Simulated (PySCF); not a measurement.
The aim was a calculation of C$_{2}$H$_{8}$BFO, singlet, geometry from GFN2-xTB with PBE/6-31G run with PySCF.

The PySCF input:
```python
from pyscf import gto, scf, dft

mol = gto.M(
    atom='''
B     0.25862852   -1.22361854    0.12732996
H     0.88491210   -1.16032452    1.13960326
H     0.75710863   -1.75004478   -0.81070362
F    -1.03960351   -1.59960129    0.32923157
C     1.31658430    1.00084539   -0.66923578
O     0.07387339    0.39004146   -0.38600212
C    -0.70587506    1.14439533    0.52757866
H     1.93171748    1.09050028    0.23179899
H     1.83048500    0.36905047   -1.39026442
H     1.14549861    1.99162340   -1.09841990
H    -0.94248777    2.11655536    0.08786362
H    -0.17889162    1.28355052    1.47658755
H    -1.62029602    0.58181745    0.70176010
''',
    basis='6-31g',
    verbose=4,
)

mf = dft.RKS(mol)
mf.xc = 'pbe,'
mf.kernel()
```

The log (banner, timings and long lists left out):

```
PySCF version 2.14.0

[INPUT] verbose = 4
[INPUT] num. atoms = 13
[INPUT] num. electrons = 42
[INPUT] charge = 0
[INPUT] spin (= nelec alpha-beta = 2S) = 0
[INPUT] symmetry False subgroup None
[INPUT] Mole.unit = angstrom
[INPUT] Symbol           X                Y                Z      unit          X                Y                Z       unit  Magmom
[...]
nuclear repulsion = 192.723480243888
number of shells = 41
number of NR pGTOs = 142
number of NR cGTOs = 61
basis = 6-31g
ecp = {}

******** <class 'pyscf.dft.rks.RKS'> ********
method = RKS
initial guess = minao
damping factor = 0
level_shift factor = 0
DIIS = <class 'pyscf.scf.diis.CDIIS'>
diis_start_cycle = 1
diis_space = 8
diis_damp = 0
SCF conv_tol = 1e-09
SCF conv_tol_grad = None
SCF max_cycles = 50
direct_scf = True
direct_scf_tol = 1e-13
XC library pyscf.dft.libxc version 7.1.2
    S. Lehtola, C. Steigemann, M. J. T. Oliveira, and M. A. L. Marques,  SoftwareX 7, 1–5 (2018)
XC functionals = pbe,
    J. P. Perdew, K. Burke, and M. Ernzerhof,  Phys. Rev. Lett. 77, 3865 (1996)
    J. P. Perdew, K. Burke, and M. Ernzerhof,  Phys. Rev. Lett. 78, 1396 (1997)
radial grids:
    Treutler-Ahlrichs [JCP 102, 346 (1995); DOI:10.1063/1.469408] (M4) radial grids

becke partition: Becke, JCP 88, 2547 (1988); DOI:10.1063/1.454033
pruning grids: <function nwchem_prune>
grids dens level: 3
symmetrized grids: False
atomic radii adjust function: <function treutler_atomic_radii_adjust>
small_rho_cutoff = 0
Set gradient conv threshold to 3.16228e-05
Initial guess from minao.
tot grids = 149096
init E= -279.423936560046
[...]
cycle= 1 E= -279.099980343775  delta_E= 0.324  |g|= 0.614  |ddm|= 3.01
[...]
cycle= 2 E= -278.925696814033  delta_E= 0.174  |g|= 1.21  |ddm|= 2.14
[...]
cycle= 3 E= -279.172342047904  delta_E= -0.247  |g|= 0.0991  |ddm|= 1.51
[...]
cycle= 4 E= -279.174387217507  delta_E= -0.00205  |g|= 0.048  |ddm|= 0.151
[...]
cycle= 5 E= -279.17490984947  delta_E= -0.000523  |g|= 0.0162  |ddm|= 0.0603
[...]
cycle= 6 E= -279.174957484679  delta_E= -4.76e-05  |g|= 0.00546  |ddm|= 0.0153
[...]
cycle= 7 E= -279.174963296351  delta_E= -5.81e-06  |g|= 0.00108  |ddm|= 0.00519
[...]
cycle= 8 E= -279.174963657837  delta_E= -3.61e-07  |g|= 0.000137  |ddm|= 0.00146
[...]
cycle= 9 E= -279.174963662196  delta_E= -4.36e-09  |g|= 1.78e-05  |ddm|= 0.000175
[...]
cycle= 10 E= -279.174963662275  delta_E= -7.88e-11  |g|= 4.6e-06  |ddm|= 3.5e-05
[...]
Extra cycle  E= -279.174963662267  delta_E= 7.73e-12  |g|= 7.54e-06  |ddm|= 1.26e-05
converged SCF energy = -279.174963662267
```

Task: Why isn't this the intended calculation, and what should change?

Result: A comma was put behind the name, which keeps the exchange part alone. The run ends without an error, but with the wrong result: -279.17496 Eh against -280.54553 Eh for the correct input (860.0 kcal/mol). Signs: functional in use pbe, in place of pbe. Mend: 'pbe'.
```diff
 mf = dft.RKS(mol)
-mf.xc = 'pbe,'
+mf.xc = 'pbe'
 mf.kernel()
```
